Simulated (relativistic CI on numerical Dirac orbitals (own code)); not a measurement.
# Electric-dipole transitions in At65+

These numbers are calculated, not measured: Dirac-Coulomb-Breit CI, orbitals from a KLI potential per configuration, model QED (radiative potential, 1s self-energy scaled to tabulated hydrogen-like ionisation energies), unscaled Slater integrals (own radial code, finite nucleus).

CI space (outside the closed core [Ne]): 3s2.3p6.3d2, 3s2.3p5.3d3, 3s.3p6.3d3, 3s2.3p6.3d.4s, 3s2.3p6.3d.4p, 3s2.3p6.3d.4d, 3s2.3p5.3d2.4s, 3s2.3p6.3d.4f, 3s2.3p5.3d2.4p, 3s2.3p5.3d2.4d, 3s.3p6.3d2.4s, 3s2.3p6.4s2, 3p6.3d3.4p, 3s2.3p6.4s.4p, 3s.3p6.3d2.4p, 3s2.3p6.3d.5s, 3s2.3p6.3d.5d, 3s2.3p6.3d.5g, 3p6.3d4, 3p5.3d5, 3p5.3d4.4s, 3p6.3d3.4s, 3p5.3d3.4s2, 3s2.3p6.4s.4d, 3s2.3p5.4s2.4d, 3s2.3p6.4p2, 3s2.3p5.4s.4p2, 3s.3p6.3d.4s2, 3s.3p6.4s2.4p, 3s.3p6.4s2.4d. Double excitations out of closed p, d and f shells are left out; levels of such configurations are missing from the list, as are those of other unlisted configurations, and high levels can miss mixing partners. These lack a partner that the ground configuration has and come out too high: 3s2.3p5.3d2.4p, 3s2.3p5.3d2.4d.

```
λ vac (nm)                   Lower                       Upper   A (s⁻¹)  E lower (eV)  E upper (eV)
   0.38437    3s2.3p6.3d2 1G_4 [5]  3s2.3p5.3d2.4s 1G°_4 [317]  4.21e+13        157.56       3383.16
   0.38563    3s2.3p6.3d2 3F_2 [1]  3s2.3p5.3d2.4s 3G°_3 [224]  5.88e+13          0.00       3215.07
   0.38583    3s2.3p6.3d2 3F_3 [3]  3s2.3p5.3d2.4s 3F°_3 [285]  3.23e+13        140.77       3354.21
   0.38599    3s2.3p6.3d2 3F_2 [1]  3s2.3p5.3d2.4s 3F°_2 [219]  4.85e+13          0.00       3212.14
   0.38619    3s2.3p6.3d2 3F_3 [3]  3s2.3p5.3d2.4s 3G°_4 [280]  4.97e+13        140.77       3351.24
   0.38673    3s2.3p6.3d2 3F_4 [7]  3s2.3p5.3d2.4s 3G°_5 [397]  3.95e+13        291.21       3497.16
   0.38683    3s2.3p6.3d2 1G_4 [5]  3s2.3p5.3d2.4s 1H°_5 [296]  4.47e+13        157.56       3362.69
    1.1658    3s2.3p6.3d2 3F_2 [1]      3s2.3p5.3d3 3D°_1 [83]  1.54e+13          0.00       1063.54
    1.1711    3s2.3p6.3d2 3F_3 [3]      3s2.3p5.3d3 1G°_4 [92]  3.24e+12        140.77       1199.44
    1.1778    3s2.3p6.3d2 3F_3 [3]      3s2.3p5.3d3 3F°_3 [91]  6.01e+12        140.77       1193.45
    1.1788    3s2.3p6.3d2 3P_2 [4]      3s2.3p5.3d3 3S°_1 [93]  1.33e+13        153.49       1205.26
    1.1800    3s2.3p6.3d2 1G_4 [5]      3s2.3p5.3d3 1F°_3 [95]  1.20e+13        157.56       1208.29
    1.1857    3s2.3p6.3d2 3F_3 [3]      3s2.3p5.3d3 3D°_2 [90]  1.17e+13        140.77       1186.39
    1.1861    3s2.3p6.3d2 3P_1 [6]      3s2.3p5.3d3 3D°_2 [94]  8.96e+12        159.97       1205.29
    1.1887    3s2.3p6.3d2 1D_2 [8]     3s2.3p5.3d3 1D°_2 [114]  9.43e+12        302.07       1345.05
    1.1900    3s2.3p6.3d2 1G_4 [5]      3s2.3p5.3d3 1G°_4 [92]  1.37e+13        157.56       1199.44
    1.1914    3s2.3p6.3d2 1D_2 [8]     3s2.3p5.3d3 3D°_3 [113]  6.25e+12        302.07       1342.76
    1.1915    3s2.3p6.3d2 3F_4 [7]     3s2.3p5.3d3 3D°_3 [111]  7.73e+12        291.21       1331.77
    1.1922    3s2.3p6.3d2 3P_2 [4]      3s2.3p5.3d3 3F°_3 [91]  6.46e+12        153.49       1193.45
    1.1970    3s2.3p6.3d2 3F_4 [7]     3s2.3p5.3d3 3F°_4 [110]  1.02e+13        291.21       1327.03
    1.1977    3s2.3p6.3d2 3F_4 [7]     3s2.3p5.3d3 3G°_5 [109]  9.51e+12        291.21       1326.38
    1.2002    3s2.3p6.3d2 1D_2 [8]     3s2.3p5.3d3 3D°_1 [112]  1.16e+13        302.07       1335.08
    1.2165    3s2.3p6.3d2 3F_2 [1]      3s2.3p5.3d3 3F°_2 [82]  8.54e+12          0.00       1019.22
    1.2321    3s2.3p6.3d2 3F_3 [3]      3s2.3p5.3d3 3H°_4 [88]  2.24e+12        140.77       1147.01
    1.2515    3s2.3p6.3d2 1G_4 [5]      3s2.3p5.3d3 3I°_5 [89]  2.39e+12        157.56       1148.24
    1.2921  3s2.3p5.3d3 3I°_7 [40]       3s.3p6.3d3 3H_6 [139]  9.05e+12        619.22       1578.76
    1.2928  3s2.3p5.3d3 3H°_6 [19]       3s.3p6.3d3 3G_5 [122]  9.22e+12        474.39       1433.39
    1.2994  3s2.3p5.3d3 3G°_5 [20]       3s.3p6.3d3 3G_4 [120]  7.31e+12        474.52       1428.69
    1.3004  3s2.3p5.3d3 3F°_3 [13]       3s.3p6.3d3 3D_2 [105]  1.06e+13        341.11       1294.51
    1.3007  3s2.3p5.3d3 5G°_6 [39]       3s.3p6.3d3 5F_5 [135]  8.56e+12        611.07       1564.28
    1.3019  3s2.3p5.3d3 5G°_5 [37]       3s.3p6.3d3 5F_4 [134]  8.59e+12        606.70       1559.01
    1.3030  3s2.3p5.3d3 5G°_4 [15]       3s.3p6.3d3 5F_3 [116]  8.20e+12        464.86       1416.35
    2.3018    3s2.3p6.3d2 3F_3 [3]      3s2.3p5.3d3 3F°_3 [62]  1.47e+12        140.77        679.41
    2.3139    3s2.3p6.3d2 1G_4 [5]      3s2.3p5.3d3 1F°_3 [69]  2.34e+12        157.56        693.37
    2.3159    3s2.3p6.3d2 3F_4 [7]      3s2.3p5.3d3 3D°_3 [79]  2.41e+12        291.21        826.56
    2.3244    3s2.3p6.3d2 3P_2 [4]      3s2.3p5.3d3 3D°_2 [66]  1.80e+12        153.49        686.90
    2.3283    3s2.3p6.3d2 3F_3 [3]      3s2.3p5.3d3 3D°_2 [60]  1.66e+12        140.77        673.27
    2.3350    3s2.3p6.3d2 3P_0 [2]      3s2.3p5.3d3 3D°_1 [35]  2.16e+12         29.69        560.66
    2.3427    3s2.3p6.3d2 3F_2 [1]      3s2.3p5.3d3 3G°_3 [34]  1.03e+12          0.00        529.24
    2.3480    3s2.3p6.3d2 3F_2 [1]      3s2.3p5.3d3 3F°_2 [33]  2.01e+12          0.00        528.05
    2.3589    3s2.3p6.3d2 1G_4 [5]      3s2.3p5.3d3 1G°_4 [65]  2.24e+12        157.56        683.17
    2.3615    3s2.3p6.3d2 3F_2 [1]      3s2.3p5.3d3 3G°_3 [32]  1.30e+12          0.00        525.02
    2.3630    3s2.3p6.3d2 3F_2 [1]      3s2.3p5.3d3 3D°_1 [31]  1.81e+12          0.00        524.70
    2.3864    3s2.3p6.3d2 3F_4 [7]      3s2.3p5.3d3 3F°_4 [77]  2.04e+12        291.21        810.76
    2.4454    3s2.3p6.3d2 1G_4 [5]      3s2.3p5.3d3 1H°_5 [58]  8.26e+11        157.56        664.57
```

Terms are leading LS components. Brackets give the number of a level in order of energy, since labels repeat. The list gives strong lines, with weight on those to low levels, without lines whose two gauges differ by over a factor of 2.5, among the lowest 400 of 2053 levels, so that lines to higher ones, which can be the strongest, are missing. Levels whose partners in the same complex of configurations lie outside the list can be far off, and so can their lines. Rates are taken at the computed energies, electric ones in the length gauge.

At this charge energies of transitions that change n are usually good to better than 1 %, and those within a shell (Δn = 0) to a few per cent.

LS names give the leading component of a level, which can be under half, so a name can repeat, a term be missing and a line seem to break the LS rules.

The run behind this needed 3.1 s (wall time) on one thread of Arm Neoverse V1. The host was shared, so the time is rough.
